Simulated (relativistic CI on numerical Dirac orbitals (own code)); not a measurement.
Inner-shell lines of Fl⁹⁹⁺

Calculated at this level of theory: Dirac-Coulomb-Breit CI, separate exchange-only KLI orbitals for each configuration, QED by a radiative potential, valence Slater integrals scaled by 0.85 (own radial code, finite nucleus).

Configuration list (outside the closed core 1s2 2s2): 2p6 3s2 3p3, 2p5 3s2 3p3 3d, 2p5 3s2 3p3 4s, 2p5 3s2 3p3 4d, 2p6 3s 3p4, 2p5 3s 3p4 4s. Levels of other configurations are missing.

The table holds the strongest lines. The upper levels have an inner-shell vacancy. Auger decay, open to those above the ionisation limit, is not computed, and radiative decays to configurations outside the model are missing too. Absolute energies can be off by a few tenths of a per cent, and at this charge the scaling can make term splittings too narrow, so close lines can change order. LS names give the leading component, which can be well under half, for lower levels too. Brackets number the levels in order of energy.

```
 E (eV)                        Upper                    Lower   A (s⁻¹)  gA (s⁻¹)
23014.9   2p5 3s2 3p3 3d 2D_5/2 [35]  2p6 3s2 3p3 2P°_3/2 [1]  5.87e+15  3.52e+16
23022.8   2p5 3s2 3p3 3d 2F_7/2 [92]  2p6 3s2 3p3 2D°_5/2 [3]  3.95e+15  3.16e+16
23028.9   2p5 3s2 3p3 3d 4P_5/2 [90]  2p6 3s2 3p3 4S°_3/2 [2]  7.64e+15  4.58e+16
23042.3   2p5 3s2 3p3 3d 2D_5/2 [37]  2p6 3s2 3p3 2P°_3/2 [1]  8.06e+15  4.84e+16
23046.8   2p5 3s2 3p3 3d 2P_3/2 [38]  2p6 3s2 3p3 2P°_3/2 [1]  1.47e+16  5.89e+16
23054.3  2p5 3s2 3p3 3d 2F_7/2 [103]  2p6 3s2 3p3 2D°_5/2 [3]  4.68e+15  3.74e+16
23059.0  2p5 3s2 3p3 3d 2D_5/2 [145]  2p6 3s2 3p3 2P°_3/2 [8]  9.65e+15  5.79e+16
23064.4  2p5 3s2 3p3 3d 2D_3/2 [113]  2p6 3s2 3p3 2P°_1/2 [4]  1.39e+16  5.55e+16
23067.6  2p5 3s2 3p3 3d 2D_5/2 [107]  2p6 3s2 3p3 2D°_5/2 [3]  1.19e+16  7.11e+16
23070.3  2p5 3s2 3p3 3d 4P_3/2 [104]  2p6 3s2 3p3 4S°_3/2 [2]  1.17e+16  4.69e+16
23071.0  2p5 3s2 3p3 3d 2P_3/2 [109]  2p6 3s2 3p3 2D°_5/2 [3]  1.19e+16  4.76e+16
23083.0  2p5 3s2 3p3 3d 2P_3/2 [147]  2p6 3s2 3p3 2P°_3/2 [8]  1.36e+16  5.46e+16
23107.2  2p5 3s2 3p3 3d 2F_7/2 [115]  2p6 3s2 3p3 2D°_5/2 [3]  4.29e+15  3.44e+16
34478.3  2p5 3s2 3p3 3d 2D_3/2 [298]  2p6 3s2 3p3 2P°_3/2 [1]  9.85e+15  3.94e+16
34486.0  2p5 3s2 3p3 3d 2D_5/2 [299]  2p6 3s2 3p3 2P°_3/2 [1]  1.09e+16  6.52e+16
34487.9  2p5 3s2 3p3 3d 2F_7/2 [378]  2p6 3s2 3p3 2D°_5/2 [3]  8.58e+15  6.87e+16
34494.3  2p5 3s2 3p3 3d 2D_3/2 [376]  2p6 3s2 3p3 4S°_3/2 [2]  8.46e+15  3.38e+16
34517.1  2p5 3s2 3p3 3d 2D_5/2 [380]  2p6 3s2 3p3 2D°_5/2 [3]  6.03e+15  3.62e+16
34546.8  2p5 3s2 3p3 3d 2D_5/2 [424]  2p6 3s2 3p3 2P°_3/2 [8]  1.13e+16  6.81e+16
34552.0  2p5 3s2 3p3 3d 2D_3/2 [425]  2p6 3s2 3p3 2P°_3/2 [8]  1.08e+16  4.33e+16
```

Cost: the run behind this took 1.8 s (wall time) on one thread (processor not recorded).
